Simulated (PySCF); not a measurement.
Field gradients from PBE0/pcSseg-1 densities (PySCF, non-relativistic) at PBE0-D3(BJ)/def2-SVP geometries, isolated species, one conformer each; χzz is the principal value of largest magnitude, with Q(14N) = 0.02044 b, Q(11B) = 0.04059 b. Where η is near 1, a small change in the tensor can flip the sign of χzz. These gradients aren't converged with respect to the basis.

(1) These 14N couplings (χzz in MHz, η) are listed in rising order: (-4.123, 0.11); (-3.764, 0.02); (-2.249, 0.00); (2.096, 0.50). Assign them to: the amide nitrogen of `CC(=O)NC=C1C=CC=C1`; the nitrogen bound to a thiocarbonyl carbon of `CC(N)=S`; the nitrogen bonded to B and C of `[BH3-][N+]#CC`; the nitrogen bonded to B, C and H of `CB1(C)NC=CC=N->1`.

(2) These 11B couplings (χzz in MHz, η) are listed in rising order: (-1.830, 0.91); (1.553, 0.23); (2.400, 0.00); (4.927, 0.18). Assign them to: the four-coordinate boron of `[BH3-][N+]#CC`; the boron bonded to 3 Cl and O of `O->B(Cl)(Cl)Cl`; the boron bonded to 2 C and 2 N of `CB1(C)NC=CC=N->1`; the three-coordinate boron of `[SiH3]CBP`.

Results:

(1) -4.123 MHz, η 0.11: the nitrogen bound to a thiocarbonyl carbon of `CC(N)=S`; -3.764 MHz, η 0.02: the amide nitrogen of `CC(=O)NC=C1C=CC=C1`; -2.249 MHz, η 0.00: the nitrogen bonded to B and C of `[BH3-][N+]#CC`; 2.096 MHz, η 0.50: the nitrogen bonded to B, C and H of `CB1(C)NC=CC=N->1`.

(2) -1.830 MHz, η 0.91: the boron bonded to 2 C and 2 N of `CB1(C)NC=CC=N->1`; 1.553 MHz, η 0.23: the boron bonded to 3 Cl and O of `O->B(Cl)(Cl)Cl`; 2.400 MHz, η 0.00: the four-coordinate boron of `[BH3-][N+]#CC`; 4.927 MHz, η 0.18: the three-coordinate boron of `[SiH3]CBP`.

All sites together:

| nucleus | site | Vzz (au) | η | χzz (MHz) |
| --- | --- | --- | --- | --- |
| 14N | the amide nitrogen of CC(=O)NC=C1C=CC=C1 | -0.784 | 0.02 | -3.764 |
| 14N | the nitrogen bound to a thiocarbonyl carbon of CC(N)=S | -0.858 | 0.11 | -4.123 |
| 14N | the nitrogen bonded to B and C of [BH3-][N+]#CC | -0.468 | 0.00 | -2.249 |
| 14N | the nitrogen bonded to B, C and H of CB1(C)NC=CC=N->1 | 0.436 | 0.50 | 2.096 |
| 11B | the four-coordinate boron of [BH3-][N+]#CC | 0.252 | 0.00 | 2.400 |
| 11B | the boron bonded to 3 Cl and O of O->B(Cl)(Cl)Cl | 0.163 | 0.23 | 1.553 |
| 11B | the boron bonded to 2 C and 2 N of CB1(C)NC=CC=N->1 | -0.192 | 0.91 | -1.830 |
| 11B | the three-coordinate boron of [SiH3]CBP | 0.517 | 0.18 | 4.927 |

Time and hardware: 6 timed runs behind this (PBE0/pcSseg-1 NMR shielding; inputs of 7 to 19 atoms) took 4.3 to 65 s of wall time each (median 11 s), on one thread of Arm Neoverse N1 or Arm Neoverse V2 (where recorded). Some hosts were shared, so the times are rough.
